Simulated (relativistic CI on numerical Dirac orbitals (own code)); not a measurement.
## Energy levels of Pu XL

Calculated at this level of theory: Dirac-Coulomb-Breit CI, orbitals from a KLI potential per configuration, model QED (radiative potential, 1s self-energy scaled to tabulated hydrogen-like ionisation energies), unscaled Slater integrals (own radial code, finite nucleus).

Configuration list (outside the closed core [Ar] 3d10): 4s2.4p6.4d10.4f9, 4s2.4p6.4d9.4f10, 4s2.4p6.4d10.4f8.5s, 4s2.4p6.4d8.4f11, 4s2.4p6.4d10.4f7.5s2, 4s2.4p6.4d10.4f8.5p, 4s2.4p5.4d10.4f10, 4s2.4p6.4d10.4f8.5d, 4s.4p6.4d10.4f10, 4p6.4d10.4f11, 4s.4p5.4d10.4f11. Levels of other configurations are missing.

The lowest level is 4s2.4p6.4d10.4f9 6H°_15/2, with 41 % of that term; Hund's rules for 4s2.4p6.4d10.4f9 give 6H° with J = 15/2, in agreement.

| No. | Configuration | Term | J | E (cm⁻¹) | % | Next component (%) | Landé g |
| --- | --- | --- | --- | --- | --- | --- | --- |
| 1 | 4s2.4p6.4d10.4f9 | 6H° | 15/2 | 0.0 | 41 | 37 4I° | 1.215 |
| 2 | 4s2.4p6.4d10.4f9 | 4F° | 9/2 | 30014.4 | 40 | 19 2G° | 1.223 |
| 3 | 4s2.4p6.4d10.4f9 | 4G° | 11/2 | 39722.8 | 41 | 20 6F° | 1.232 |
| 4 | 4s2.4p6.4d10.4f9 | 4D° | 3/2 | 56416.9 | 27 | 27 2P° | 1.185 |
| 5 | 4s2.4p6.4d10.4f9 | 2D° | 5/2 | 90710.8 | 27 | 21 2F° | 1.098 |
| 6 | 4s2.4p6.4d10.4f9 | 6H° | 13/2 | 93438.6 | 64 | 25 4I° | 1.210 |
| 7 | 4s2.4p6.4d10.4f9 | 2F° | 7/2 | 98421.0 | 28 | 19 4D° | 1.180 |
| 8 | 4s2.4p6.4d10.4f9 | 6H° | 15/2 | 110550.2 | 36 | 21 2K° | 1.109 |
| 9 | 4s2.4p6.4d10.4f9 | 6F° | 11/2 | 114108.6 | 43 | 24 4G° | 1.301 |
| 10 | 4s2.4p6.4d10.4f9 | 4F° | 7/2 | 120306.6 | 32 | 24 6F° | 1.127 |
| 11 | 4s2.4p6.4d10.4f9 | 6F° | 9/2 | 121711.0 | 28 | 25 4G° | 1.169 |
| 12 | 4s2.4p6.4d10.4f9 | 4D° | 1/2 | 137296.8 | 51 | 29 6F° | 0.131 |
| 13 | 4s2.4p6.4d10.4f9 | 4K° | 17/2 | 138321.1 | 47 | 24 4L° | 1.103 |
| 14 | 4s2.4p6.4d10.4f9 | 4D° | 5/2 | 140631.8 | 38 | 35 6F° | 1.278 |
| 15 | 4s2.4p6.4d10.4f9 | 4M° | 21/2 | 144774.8 | 61 | 33 2N° | 1.095 |
| 16 | 4s2.4p6.4d10.4f9 | 4L° | 19/2 | 146600.8 | 51 | 23 2M° | 1.098 |
| 17 | 4s2.4p6.4d10.4f9 | 4H° | 13/2 | 160546.8 | 31 | 18 4K° | 1.082 |
| 18 | 4s2.4p6.4d10.4f9 | 4G° | 5/2 | 162948.9 | 23 | 22 4P° | 1.061 |
| 19 | 4s2.4p6.4d10.4f9 | 2I° | 11/2 | 164817.5 | 23 | 20 2H° | 1.067 |
| 20 | 4s2.4p6.4d10.4f9 | 2H° | 9/2 | 166266.0 | 26 | 16 4F° | 1.051 |
| 21 | 4s2.4p6.4d10.4f9 | 4P° | 3/2 | 172534.7 | 33 | 17 6P° | 1.436 |
| 22 | 4s2.4p6.4d10.4f9 | 6P° | 7/2 | 178699.5 | 31 | 25 4D° | 1.339 |
| 23 | 4s2.4p6.4d10.4f9 | 2K° | 15/2 | 179872.2 | 37 | 21 4I° | 1.056 |
| 24 | 4s2.4p6.4d10.4f9 | 2H° | 9/2 | 183970.4 | 35 | 26 2G° | 0.974 |
| 25 | 4s2.4p6.4d10.4f9 | 4F° | 3/2 | 189817.1 | 41 | 33 2D° | 0.748 |
| 26 | 4s2.4p6.4d10.4f9 | 4G° | 7/2 | 191610.1 | 34 | 21 2F° | 1.007 |
| 27 | 4s2.4p6.4d10.4f9 | 2F° | 5/2 | 192156.8 | 30 | 26 4F° | 0.922 |
| 28 | 4s2.4p6.4d10.4f9 | 6H° | 11/2 | 192311.1 | 26 | 21 4I° | 1.104 |
| 29 | 4s2.4p6.4d10.4f9 | 2I° | 13/2 | 206052.3 | 42 | 23 2K° | 1.042 |
| 30 | 4s2.4p6.4d10.4f9 | 4G° | 11/2 | 211941.0 | 31 | 28 6H° | 1.173 |
| 31 | 4s2.4p6.4d10.4f9 | 6F° | 9/2 | 217224.9 | 36 | 27 6H° | 1.253 |
| 32 | 4s2.4p6.4d10.4f9 | 2L° | 17/2 | 221548.8 | 42 | 20 4L° | 1.053 |
| 33 | 4s2.4p6.4d10.4f9 | 4I° | 15/2 | 230408.8 | 27 | 26 4M° | 1.051 |
| 34 | 4s2.4p6.4d10.4f9 | 4F° | 5/2 | 231708.8 | 26 | 26 6F° | 1.167 |
| 35 | 4s2.4p6.4d10.4f9 | 6F° | 7/2 | 232094.4 | 30 | 22 2G° | 1.101 |
| 36 | 4s2.4p6.4d10.4f9 | 4I° | 13/2 | 232753.6 | 35 | 19 4H° | 1.075 |
| 37 | 4s2.4p6.4d10.4f9 | 4H° | 11/2 | 235788.6 | 27 | 20 2H° | 1.066 |
| 38 | 4s2.4p6.4d10.4f9 | 6F° | 3/2 | 235995.8 | 52 | 20 2P° | 1.111 |
| 39 | 4s2.4p6.4d10.4f9 | 4G° | 9/2 | 237874.7 | 34 | 20 2H° | 1.072 |
| 40 | 4s2.4p6.4d10.4f9 | 2F° | 7/2 | 238103.2 | 33 | 22 4H° | 1.017 |
| 41 | 4s2.4p6.4d10.4f9 | 2I° | 13/2 | 243954.9 | 32 | 17 4K° | 1.085 |
| 42 | 4s2.4p6.4d10.4f9 | 4K° | 17/2 | 247315.3 | 41 | 38 4M° | 1.067 |
| 43 | 4s2.4p6.4d10.4f9 | 4M° | 19/2 | 250200.1 | 70 | 13 4L° | 1.066 |
| 44 | 4s2.4p6.4d10.4f9 | 2H° | 9/2 | 250510.3 | 36 | 17 4G° | 0.982 |
| 45 | 4s2.4p6.4d10.4f9 | 4K° | 15/2 | 250928.4 | 42 | 38 2K° | 1.068 |

Energies count from the lowest computed level; ° marks odd parity.

The mean weight of the leading LS term, summed over parents, in these 45 levels is 37 %, and that of the leading jj configuration (from the same eigenvectors) 82 %, so the LS labels are nominal.

At this charge energies of transitions that change n are usually good to better than 1 %, and those within a shell (Δn = 0) to a few per cent. Terms inside the open d or f shell come out too wide with unscaled integrals, by 10 to 20 % near the neutral atom and by less at high charge.

LS names give the leading component of a level, which can be under half, so a name can repeat, a term be missing and a line seem to break the LS rules.

Run time: the calculation behind this took 12 s (wall time) on one thread (processor not recorded).
